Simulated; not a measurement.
These are the eigenvalues of the occupied orbitals of an atom or ion with whole-number occupations (Ry). Method: Dirac Kohn-Sham, PBEsol, spin-unpolarised, spherical densities, point nucleus; computed with a radial shooting solver on a logarithmic mesh with Libxc functionals.

orbital  eigenvalue
1s1/2     -9699.940
2s1/2     -1849.093
2p1/2     -1785.290
2p3/2     -1417.797
3s1/2     -474.7912
3p1/2     -445.9293
3p3/2     -360.0685
3d3/2     -315.6159
3d5/2     -298.7658
4s1/2     -124.8799
4p1/2     -111.7074
4p3/2     -88.72048
4d3/2     -68.14517
4d5/2     -64.00547
4f5/2     -36.89481
4f7/2     -35.76849
5s1/2     -28.64259
5p1/2     -23.33219
5p3/2     -17.54066
5d3/2      -9.83727
5d5/2      -8.97772
6s1/2      -4.45477
6p1/2      -2.90864
6p3/2      -2.01775
5f5/2      -0.77697
7s1/2      -0.67916
5f7/2      -0.67054

Which element is it, and in what charge state? The configuration may be excited. Open shells, if any, fill j = l - 1/2 first.

Answer. Z = 97, berkelium, charge +1: Bk+ in [Rn] 5f9 7s1. The list shows which subshells hold electrons but not how many an open one holds; the 1s level, -4850 hartree, gives Z - s = 98.5 by -(Z - s)^2/2, which with screening and relativity narrows Z to a few neighbours, and the depths of the outer levels then fix element, charge and occupations together.

The calculation behind this took 0.25 s on one thread (processor not recorded).
